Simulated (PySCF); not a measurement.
Here is a job for PySCF.
```python
from pyscf import gto, scf, dft

mol = gto.M(
    atom='''
Ge   -0.019294   -0.001387    0.270341
Cl   -0.215770    2.040192   -0.211343
Cl    1.891285   -0.819100   -0.075632
Cl   -1.631545   -1.217931   -0.329106
H    -0.130069   -0.009351    1.822448
''',
    basis='cc-pvdz',
    charge=1,
    spin=1,
    verbose=5,
)

mf = dft.UKS(mol)
mf.xc = 'lda,vwn'
mf = mf.density_fit(auxbasis='def2-universal-jkfit')
mf.kernel()
mf.analyze()
```

**Question.** What does this run give for the total energy, nuclear repulsion energy?

**Answer.** 
```
Item                                Value
------------------------  ---------------
total energy              -3450.306540 Ha
nuclear repulsion energy      559.2203 Eh
```

These values belong to the state on which the SCF converged, which isn't shown to be the lowest.
